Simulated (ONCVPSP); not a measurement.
actinium: one change to an ONCV potential, before and after

```
Element                 : actinium (Ac)
Generator               : ONCVPSP 4.0.1
Type                    : optimised norm-conserving Vanderbilt (ONCV)
Functional              : LDA (Perdew-Wang 92)
Relativity              : scalar-relativistic
Frozen core             : [Xe] 4f14 5d10
Valence charge          : 11
Reference configuration : 6s2 6p6 6d1 7s1 (charge +1)
Partial waves           : 6s+7s: rc 2.55 bohr, ncon 3, nbas 6, qcut 4.6 1/bohr, 2 projectors; 6p: rc 3.05 bohr, ncon 3, nbas 6, qcut 3.7 1/bohr, 2 projectors, debl 1.6 Ha; 6d: rc 4.00 bohr, ncon 4, nbas 9, qcut 4.6 1/bohr, 2 projectors, debl 0.6 Ha; f scattering state at 0.31 Ha: rc 4.05 bohr, ncon 4, nbas 8, qcut 2.6 1/bohr, 3 projectors, debl 3.5 Ha
Local potential         : polynomial inside 2.50 bohr (lpopt 5, dvloc0 2 Ha)
Core correction         : Teter function, fcfact 2.25, rcfact 1.3
```

In the f channel the program set the typed energies aside and used -0.214, 3.286, 6.786 Ha.

All-electron outer shells of the reference configuration (LDA (PZ), scalar-relativistic, ld1.x):

```tsv
shell	level (eV)	outermost node (bohr)	outermost maximum (bohr)
6s	-46.67	0.83	1.45
6p	-26.05	0.95	1.75
7s	-8.93	1.89	3.57
6d	-7.64	1.17	2.58
```

Change: f: qcut 3.

Cutoffs: the cutoffs (Ha) at which the residual kinetic energy of the hardest occupied pseudo-wave falls to 1 and 0.1 mHa per electron; they do not see the model core or the augmentation charge, which bear on the density cutoff. Errors are all-electron minus pseudo energies relative to the spin-unpolarised reference configuration.

Q: How do hardness, ghosts and transferability respond?

A: The potential gets neither clearly harder nor softer (7.2 Ha and 8.8 Ha → 7.2 Ha and 8.8 Ha); the bound ghost in f disappears; the errors of the 4 common tests hardly move.

```csv
quantity,base,changed
"cutoff, loose",7.2 Ha,7.2 Ha
"cutoff, tight",8.8 Ha,8.8 Ha
bound ghosts,f,none
GHOST(+) flags under 300 eV,"f at 86.3 eV, f at 191.8 eV, f at 250.9 eV",f at 82.1 eV
"error for 6s2 6p6 6d1 7s2, meV [ΔE -6.45 eV]",+1.0,+1.0
"error for 6s2 6p6 6d1 7s0, meV [ΔE 11.52 eV]",-4.0,-4.0
"error for 6s2 6p6 6d0 7s0, meV [ΔE 28.78 eV]",-3.3,-3.3
"error for 5f1 6s2 6p6 6d0 7s1, meV [ΔE 2.39 eV]",+533,+493
s: phases at 2.59 bohr within 0.05 rad from the reference energy up to (Ha; the scan ends near 5),4.2,4.2
p: phases at 3.10 bohr within 0.05 rad from the reference energy up to (Ha; the scan ends near 5),2.6,2.6
d: phases at 4.06 bohr within 0.05 rad from the reference energy up to (Ha; the scan ends near 5),2.0,2.0
f: phases at 4.10 bohr within 0.05 rad from the reference energy up to (Ha; the scan ends near 5),-0.2,-0.2
"rms error of d²Exc/dni dnj with the model core, mHa",2.17,2.17
```

Base: The cutoffs count occupied waves only; projector 3 of the f channel, the hardest unoccupied one, needs 35 Ha at the loose tolerance. These tests converged, but a pseudo level misses the all-electron one widely, so the file describes the atom poorly there or has found another state: 5f1 6s2 6p6 6d0 7s1: 5f by 1.2 eV. Changed file: The cutoffs count occupied waves only; projector 3 of the f channel, the hardest unoccupied one, needs 34 Ha at the loose tolerance. These tests converged, but a pseudo level misses the all-electron one widely, so the file describes the atom poorly there or has found another state: 5f1 6s2 6p6 6d0 7s1: 5f by 1.0 eV. A true bound ghost makes a file unfit for plane-wave use even where its test errors are small: the radial tests pick states by their node count and pass the ghost by.

Of two timed runs behind this, the shorter took 6.6 s of wall time and the longer 6.7 s, on one thread (processor not recorded).
